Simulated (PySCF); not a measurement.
# Computed data sheet: Cu(SMe2)(OMe) (`C[O][Cu]<-[S](C)C`)

Cu(SMe2)(OMe), C₃H₉CuOS (singlet state).
Structure used (PBE0-D3(BJ)/def2-SVP), in Å, numbered top down from 1:
```
atom  x, y, z in Å
Cu1    0.057    0.415   -0.653
S2     0.054    0.178    1.506
C3     1.381   -1.004    1.845
C4    -1.399   -0.838    1.864
H5     1.268   -1.908    1.231
H6     1.386   -1.260    2.914
H7     2.324   -0.505    1.585
H8    -1.402   -1.750    1.252
H9    -1.420   -1.091    2.934
H10   -2.279   -0.231    1.615
O11    0.069    0.464   -2.437
C12   -0.002    1.598   -3.205
H13   -0.952    2.174   -3.094
H14    0.065    1.347   -4.288
H15    0.816    2.336   -3.024
```

**PBE0-D3(BJ)/def2-SVP geometry optimisation, gas phase (PySCF)**

* Rotational constants A, B, C: 5.560, 0.937, 0.869 GHz

From wB97X-D/def2-SVPD ground state and vertical TDDFT (core frozen in the response) (PySCF):

- Dipole moment: 7.36 D
- HOMO energy: -7.35 eV
- LUMO energy: 1.16 eV
- HOMO–LUMO gap: 8.51 eV
- Lowest singlet excitation: 4.52 eV (274 nm, f = 0.003)
- Lowest triplet excitation (Tamm–Dancoff): 4.33 eV
- Static isotropic polarisability: 87.2 au
- Electronic spatial extent ⟨r²⟩ about the centre of nuclear charge: 1383 bohr²

**B3LYP/pcSseg-1 (pcSseg-2 on Cu) ground state and GIAO shieldings, non-relativistic (PySCF)**

- 13C chemical shifts (computed TMS as zero) by class: 61.8 (C12), 25.8 (C3/C4) ppm
- 1H chemical shifts (computed TMS as zero) by class: 4.10 (H13/H14/H15), 2.20 (H5/H6/H7/H8/H9/H10) ppm

Monoisotopic mass from the formula: 155.9670 u.

S1 lies 3.99 eV below the HOMO–LUMO gap. The largest Löwdin shares of the HOMO are 0.60 on O11, 0.14 on Cu1, 0.13 on C12 and 0.06 on H13. No computed singlet falls in the visible range (750 to 380 nm, 1.65 to 3.26 eV); S1 lies 1.26 eV above its blue end. With B = h/(8π²I), that is 505.379 GHz u Å² over I, the principal moments of inertia are 90.9, 539.3 and 581.6 u Å² (most abundant isotopes); the inertial defect Ic − Ia − Ib is -48.6 u Å² (zero for a rigid planar frame, negative otherwise). The rotational constants make it an asymmetric top with κ = (2B − A − C)/(A − C) = -0.97, nearer the prolate limit (−1). The dipole matches unit charges of opposite sign 1.53 Å apart (1 e·Å = 4.8032 D).

Geometry: PBE0-D3(BJ)/def2-SVP; no solvent or vibrations. NMR classes are plain means over equivalent atoms (diastereotopic ones count apart unless rotation or inversion swaps them), as if these changed places fast; in this geometry the members of some classes differ.

For the NMR shielding job (B3LYP/pcSseg-1 (pcSseg-2 on Cu)), on one thread of an Arm Neoverse V1, shared host with 32 logical CPUs at a one-minute load of 23, this took 36 s wall and 1.1 GiB of memory at its peak.
